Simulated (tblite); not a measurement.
Record of a relaxation.

Compound: C7H11O (doublet state).
Atom-mapped SMILES: `[CH3:1][CH2:2][O:3][C:4]12[CH2:5][C:6]([CH2:7]1)[CH2:8]2` (hydrogens: H9, H10, H11 on C1; H12, H13 on C2; H14, H15 on C5; H16, H17 on C7; H18, H19 on C8)

Computed with GFN2-xTB (tblite), gas phase: L-BFGS steps from a force-field or distance-geometry start until the largest atomic force falls under 0.01 eV/Å. 10 of its 29 geometries are shown.

Step 0: E = -666.2989 eV, largest atomic force 3.752 eV/Å
```
atom  x, y, z in Å  |  force x, y, z in eV/Å
C1      2.992    0.257   -0.115   -0.001   0.246  -0.278
C2      1.594    0.073    0.461    0.053  -0.328   0.526
O3      0.655    0.140   -0.580   -1.330  -0.014  -0.351
C4     -0.707   -0.008   -0.219   -0.844  -0.250   0.625
C5     -1.927    0.018   -1.120   -1.318   0.512  -2.597
C6     -2.569   -0.228    0.248    3.676   0.466  -0.588
C7     -1.393   -1.207    0.436   -0.346  -2.198   1.533
C8     -1.548    0.836    0.736   -0.849   1.414   1.490
H9      3.752    0.205    0.668   -0.246   0.007  -0.112
H10     3.190   -0.508   -0.861   -0.005  -0.035   0.071
H11     3.055    1.228   -0.620    0.007  -0.189   0.182
H12     1.387    0.847    1.210   -0.008   0.106   0.053
H13     1.523   -0.909    0.967    0.022   0.109  -0.067
H14    -2.054   -0.795   -1.851    0.221   0.231   0.135
H15    -2.200    0.981   -1.595    0.291  -0.364   0.103
H16    -1.160   -1.441    1.497    0.112   0.103  -0.513
H17    -1.475   -2.137   -0.130    0.197   0.017  -0.035
H18    -1.791    1.855    0.437    0.181   0.133  -0.014
H19    -1.333    0.800    1.810    0.187   0.034  -0.163
```

Step 3: E = -666.7976 eV, largest atomic force 0.414 eV/Å
```
atom  x, y, z in Å  |  force x, y, z in eV/Å
C1      2.984    0.260   -0.122   -0.223  -0.022  -0.059
C2      1.586    0.068    0.466   -0.263   0.008  -0.077
O3      0.602    0.137   -0.578   -0.192  -0.031   0.172
C4     -0.746   -0.019   -0.198    0.048  -0.001   0.073
C5     -1.944    0.028   -1.178    0.287   0.015   0.000
C6     -2.464   -0.214    0.228   -0.405  -0.046   0.071
C7     -1.395   -1.262    0.468    0.202   0.013  -0.037
C8     -1.562    0.877    0.773    0.208   0.045  -0.018
H9      3.739    0.206    0.663   -0.198  -0.002  -0.032
H10     3.189   -0.510   -0.859   -0.028  -0.042  -0.013
H11     3.055    1.225   -0.614   -0.032   0.036   0.008
H12     1.385    0.851    1.212   -0.038  -0.005  -0.032
H13     1.523   -0.909    0.966   -0.040  -0.002  -0.032
H14    -2.047   -0.798   -1.864    0.081  -0.043  -0.266
H15    -2.193    0.987   -1.606    0.090   0.123  -0.244
H16    -1.149   -1.447    1.501    0.170  -0.204   0.204
H17    -1.466   -2.152   -0.136    0.120  -0.280  -0.019
H18    -1.786    1.877    0.437    0.087   0.281   0.069
H19    -1.322    0.806    1.822    0.126   0.154   0.231
```

Step 6: E = -666.8451 eV, largest atomic force 0.235 eV/Å
```
atom  x, y, z in Å  |  force x, y, z in eV/Å
C1      2.957    0.258   -0.130   -0.021   0.012  -0.030
C2      1.561    0.067    0.462    0.070  -0.006   0.029
O3      0.579    0.135   -0.567    0.076   0.030  -0.137
C4     -0.752   -0.021   -0.185    0.017   0.003  -0.024
C5     -1.926    0.030   -1.187   -0.118  -0.009   0.045
C6     -2.467   -0.215    0.229    0.183   0.017  -0.003
C7     -1.383   -1.273    0.474   -0.105   0.012   0.068
C8     -1.553    0.888    0.781   -0.107  -0.050   0.040
H9      3.708    0.205    0.658   -0.163  -0.020   0.028
H10     3.183   -0.515   -0.860   -0.121   0.009  -0.024
H11     3.048    1.228   -0.613   -0.118  -0.021  -0.033
H12     1.378    0.851    1.209   -0.091   0.008   0.011
H13     1.516   -0.910    0.962   -0.095  -0.019   0.001
H14    -2.032   -0.794   -1.891    0.148   0.149   0.062
H15    -2.175    0.993   -1.633    0.183  -0.146   0.018
H16    -1.128   -1.472    1.515    0.018  -0.036  -0.162
H17    -1.447   -2.178   -0.131    0.104   0.125   0.137
H18    -1.769    1.903    0.450    0.129  -0.135   0.099
H19    -1.306    0.827    1.841    0.009   0.076  -0.126
```

Step 9: E = -666.8650 eV, largest atomic force 0.123 eV/Å
```
atom  x, y, z in Å  |  force x, y, z in eV/Å
C1      2.939    0.258   -0.137    0.015  -0.001   0.028
C2      1.551    0.067    0.460   -0.033   0.004  -0.027
O3      0.577    0.137   -0.573   -0.039   0.000  -0.017
C4     -0.751   -0.021   -0.181    0.009  -0.012  -0.016
C5     -1.923    0.030   -1.182    0.045   0.004  -0.010
C6     -2.464   -0.215    0.232    0.053   0.006   0.010
C7     -1.384   -1.273    0.480    0.080   0.008  -0.010
C8     -1.553    0.886    0.787    0.074   0.007  -0.002
H9      3.674    0.203    0.660    0.030  -0.010   0.061
H10     3.164   -0.517   -0.865   -0.110   0.009  -0.032
H11     3.029    1.228   -0.618   -0.108  -0.011  -0.042
H12     1.363    0.851    1.208   -0.066  -0.020  -0.011
H13     1.500   -0.912    0.960   -0.074   0.010  -0.009
H14    -2.006   -0.779   -1.900    0.071  -0.082   0.057
H15    -2.145    0.984   -1.647    0.057   0.075   0.071
H16    -1.113   -1.489    1.508   -0.007   0.080   0.045
H17    -1.426   -2.180   -0.115   -0.005   0.038  -0.056
H18    -1.746    1.904    0.466   -0.001  -0.016  -0.066
H19    -1.296    0.847    1.840    0.008  -0.089   0.025
```

Step 12: E = -666.8761 eV, largest atomic force 0.121 eV/Å
```
atom  x, y, z in Å  |  force x, y, z in eV/Å
C1      2.930    0.258   -0.136   -0.118  -0.017   0.022
C2      1.541    0.067    0.457   -0.082  -0.007   0.026
O3      0.574    0.139   -0.583    0.086   0.003   0.016
C4     -0.747   -0.022   -0.182    0.073   0.035   0.037
C5     -1.914    0.030   -1.180    0.108   0.003   0.013
C6     -2.451   -0.214    0.234   -0.119  -0.012  -0.014
C7     -1.372   -1.271    0.482    0.035   0.008  -0.022
C8     -1.541    0.885    0.789    0.060   0.003  -0.023
H9      3.659    0.200    0.670    0.014   0.022  -0.115
H10     3.133   -0.515   -0.872    0.002   0.003   0.040
H11     2.999    1.225   -0.627    0.003  -0.018   0.045
H12     1.341    0.848    1.205   -0.031   0.000  -0.023
H13     1.477   -0.911    0.956   -0.028   0.003  -0.025
H14    -1.978   -0.783   -1.893   -0.019  -0.056  -0.011
H15    -2.116    0.990   -1.640   -0.025   0.049   0.006
H16    -1.107   -1.483    1.511    0.031   0.043   0.087
H17    -1.414   -2.172   -0.116   -0.009  -0.071  -0.072
H18    -1.733    1.900    0.464   -0.014   0.065  -0.043
H19    -1.290    0.840    1.842    0.034  -0.057   0.056
```

Step 16: E = -666.8807 eV, largest atomic force 0.042 eV/Å
```
atom  x, y, z in Å  |  force x, y, z in eV/Å
C1      2.916    0.256   -0.134    0.023   0.003  -0.007
C2      1.531    0.066    0.459    0.012  -0.002   0.017
O3      0.578    0.140   -0.586   -0.022  -0.002   0.009
C4     -0.740   -0.021   -0.180   -0.016  -0.011  -0.023
C5     -1.903    0.031   -1.181   -0.020   0.001  -0.012
C6     -2.448   -0.213    0.233    0.042   0.005  -0.002
C7     -1.365   -1.271    0.482    0.007   0.006  -0.003
C8     -1.534    0.886    0.790   -0.002  -0.004  -0.003
H9      3.655    0.201    0.660    0.039   0.006  -0.014
H10     3.120   -0.516   -0.870   -0.017  -0.024   0.002
H11     2.986    1.223   -0.625   -0.020   0.019   0.009
H12     1.328    0.848    1.203   -0.023   0.006   0.021
H13     1.463   -0.913    0.954   -0.019  -0.016   0.019
H14    -1.969   -0.787   -1.890   -0.007   0.020  -0.002
H15    -2.107    0.994   -1.636   -0.010  -0.018  -0.009
H16    -1.102   -1.476    1.516    0.000   0.010  -0.031
H17    -1.409   -2.174   -0.120    0.014   0.018   0.032
H18    -1.727    1.902    0.461    0.015  -0.016   0.024
H19    -1.283    0.833    1.845    0.006  -0.001  -0.027
```

Step 19: E = -666.8815 eV, largest atomic force 0.038 eV/Å
```
atom  x, y, z in Å  |  force x, y, z in eV/Å
C1      2.914    0.256   -0.134    0.006  -0.001   0.015
C2      1.530    0.065    0.463   -0.003  -0.001   0.001
O3      0.578    0.140   -0.586    0.013  -0.001   0.005
C4     -0.739   -0.021   -0.183   -0.001   0.007  -0.004
C5     -1.902    0.031   -1.181   -0.013  -0.001  -0.006
C6     -2.445   -0.213    0.232   -0.037  -0.004   0.005
C7     -1.363   -1.270    0.482    0.009   0.003  -0.006
C8     -1.532    0.885    0.789    0.015   0.001  -0.006
H9      3.660    0.202    0.653    0.025  -0.002   0.015
H10     3.115   -0.519   -0.869   -0.020   0.007  -0.007
H11     2.981    1.224   -0.622   -0.020  -0.005  -0.011
H12     1.321    0.849    1.206    0.007  -0.022   0.007
H13     1.457   -0.915    0.956    0.003   0.018   0.014
H14    -1.969   -0.786   -1.890   -0.010  -0.014  -0.028
H15    -2.107    0.993   -1.637   -0.014   0.019  -0.022
H16    -1.100   -1.472    1.515    0.015   0.001   0.016
H17    -1.406   -2.173   -0.117    0.007  -0.022  -0.004
H18    -1.724    1.901    0.463    0.004   0.019   0.004
H19    -1.280    0.830    1.843    0.015  -0.003   0.012
```

Step 22: E = -666.8821 eV, largest atomic force 0.024 eV/Å
```
atom  x, y, z in Å  |  force x, y, z in eV/Å
C1      2.914    0.256   -0.132   -0.012  -0.001   0.009
C2      1.529    0.065    0.465    0.003   0.000   0.004
O3      0.580    0.140   -0.585    0.011   0.000  -0.009
C4     -0.739   -0.020   -0.185    0.006   0.004  -0.003
C5     -1.903    0.031   -1.183    0.003   0.001  -0.002
C6     -2.445   -0.213    0.231    0.011   0.001  -0.008
C7     -1.361   -1.269    0.481   -0.012  -0.005   0.003
C8     -1.530    0.885    0.788   -0.010   0.003   0.002
H9      3.666    0.203    0.651   -0.018  -0.002  -0.002
H10     3.109   -0.520   -0.868   -0.008   0.022   0.003
H11     2.975    1.224   -0.622   -0.005  -0.022  -0.004
H12     1.318    0.847    1.208    0.014  -0.002   0.009
H13     1.454   -0.915    0.960    0.013   0.002   0.009
H14    -1.970   -0.786   -1.894   -0.009   0.007   0.004
H15    -2.109    0.993   -1.640   -0.007  -0.010   0.002
H16    -1.097   -1.470    1.515    0.009   0.007  -0.004
H17    -1.403   -2.175   -0.116    0.002  -0.001  -0.004
H18    -1.721    1.903    0.466    0.002   0.002  -0.003
H19    -1.276    0.829    1.842    0.009  -0.004  -0.006
```

Step 25: E = -666.8822 eV, largest atomic force 0.016 eV/Å
```
atom  x, y, z in Å  |  force x, y, z in eV/Å
C1      2.913    0.256   -0.131   -0.002   0.000  -0.007
C2      1.529    0.064    0.467   -0.004  -0.001   0.006
O3      0.581    0.140   -0.585   -0.008  -0.003   0.013
C4     -0.738   -0.020   -0.186   -0.002  -0.004  -0.002
C5     -1.903    0.031   -1.184    0.004   0.000   0.000
C6     -2.444   -0.213    0.231    0.003   0.001   0.002
C7     -1.361   -1.269    0.480    0.011   0.005  -0.006
C8     -1.530    0.885    0.787    0.008  -0.001  -0.006
H9      3.666    0.203    0.650   -0.010  -0.001   0.008
H10     3.107   -0.518   -0.868    0.000  -0.008  -0.006
H11     2.973    1.222   -0.622   -0.002   0.009  -0.003
H12     1.319    0.846    1.210    0.004   0.006   0.006
H13     1.455   -0.914    0.962    0.005  -0.007   0.004
H14    -1.972   -0.785   -1.894   -0.003   0.000   0.003
H15    -2.111    0.993   -1.641   -0.004   0.000   0.002
H16    -1.095   -1.468    1.514    0.002   0.004  -0.007
H17    -1.402   -2.175   -0.115   -0.001   0.006   0.000
H18    -1.720    1.904    0.466   -0.001  -0.004  -0.002
H19    -1.274    0.828    1.841    0.002  -0.001  -0.007
```

Step 28: E = -666.8823 eV, largest atomic force 0.006 eV/Å
```
atom  x, y, z in Å  |  force x, y, z in eV/Å
C1      2.912    0.255   -0.131    0.000   0.000  -0.003
C2      1.528    0.064    0.468    0.003   0.000   0.002
O3      0.581    0.140   -0.584    0.006   0.001   0.002
C4     -0.738   -0.020   -0.187    0.001   0.003   0.000
C5     -1.903    0.031   -1.185   -0.006  -0.001   0.000
C6     -2.444   -0.212    0.230   -0.006  -0.001   0.002
C7     -1.361   -1.269    0.480    0.000  -0.001   0.000
C8     -1.529    0.885    0.787    0.001   0.001   0.000
H9      3.664    0.203    0.651   -0.004   0.000  -0.001
H10     3.105   -0.518   -0.869    0.000  -0.006   0.001
H11     2.971    1.222   -0.623   -0.001   0.005   0.004
H12     1.320    0.847    1.212    0.000  -0.001   0.000
H13     1.456   -0.915    0.963    0.000   0.001   0.001
H14    -1.973   -0.785   -1.895    0.000  -0.006  -0.002
H15    -2.112    0.992   -1.641    0.000   0.006   0.000
H16    -1.093   -1.467    1.513    0.004  -0.002   0.003
H17    -1.401   -2.175   -0.116   -0.001  -0.002  -0.005
H18    -1.720    1.904    0.466    0.000   0.001  -0.004
H19    -1.272    0.827    1.840    0.003   0.002   0.003
```

**Question.** Summarise the path.

**Answer.** The energy falls by 13.45 kcal/mol from step 0 to step 28; nine tenths of that is first reached at step 5. It falls at every step. The largest force goes from 3.752 to 0.006 eV/Å. Among the bonds O3–C4 changes most, from 1.417 to 1.387 Å; the atoms move by 0.082 Å rms after alignment.

**Question.** Follow the three bonds and two angles with the largest change from start to end.

**Answer.** 
```tsv
step	E above end (kcal/mol)	largest force (eV/Å)	O3–C4 (Å)	C7–H16 (Å)	C5–H15 (Å)	C4–C5–C6 (°)	C4–C7–C6 (°)
0	13.45	3.752	1.417	1.111	1.108	78.7	78.0
1	4.99	1.754	1.414	1.078	1.075	74.5	74.5
2	2.71	0.568	1.417	1.074	1.075	71.8	71.8
4	1.36	0.261	1.398	1.084	1.085	70.3	70.3
5	1.16	0.236	1.396	1.087	1.088	70.3	70.2
6	0.86	0.235	1.394	1.090	1.090	70.4	70.2
7	0.63	0.266	1.394	1.090	1.089	70.4	70.3
9	0.40	0.123	1.394	1.085	1.084	70.4	70.2
10	0.33	0.123	1.393	1.084	1.083	70.3	70.1
11	0.23	0.141	1.391	1.083	1.082	70.3	70.1
12	0.14	0.121	1.389	1.083	1.083	70.2	70.0
13	0.09	0.133	1.388	1.085	1.084	70.2	70.0
15	0.05	0.063	1.388	1.087	1.085	70.3	70.0
16	0.04	0.042	1.388	1.086	1.085	70.4	70.0
17	0.03	0.045	1.387	1.086	1.084	70.4	70.0
18	0.02	0.043	1.387	1.085	1.084	70.3	70.0
19	0.02	0.038	1.387	1.085	1.084	70.3	70.0
21	0.01	0.030	1.386	1.085	1.084	70.3	70.0
22	0.01	0.024	1.387	1.086	1.085	70.3	70.0
23	0.00	0.018	1.387	1.086	1.085	70.3	70.0
24	0.00	0.015	1.387	1.086	1.085	70.3	70.0
26	0.00	0.013	1.387	1.086	1.084	70.3	70.0
27	0.00	0.011	1.387	1.086	1.084	70.3	70.0
28	0.00	0.006	1.387	1.086	1.084	70.3	70.0
```

What follows is the cost of the whole relaxation. Hardware: Arm Neoverse V2, one thread, no GPU, shared host with 96 logical CPUs at a one-minute load of 29. Cost: 0.14 s.
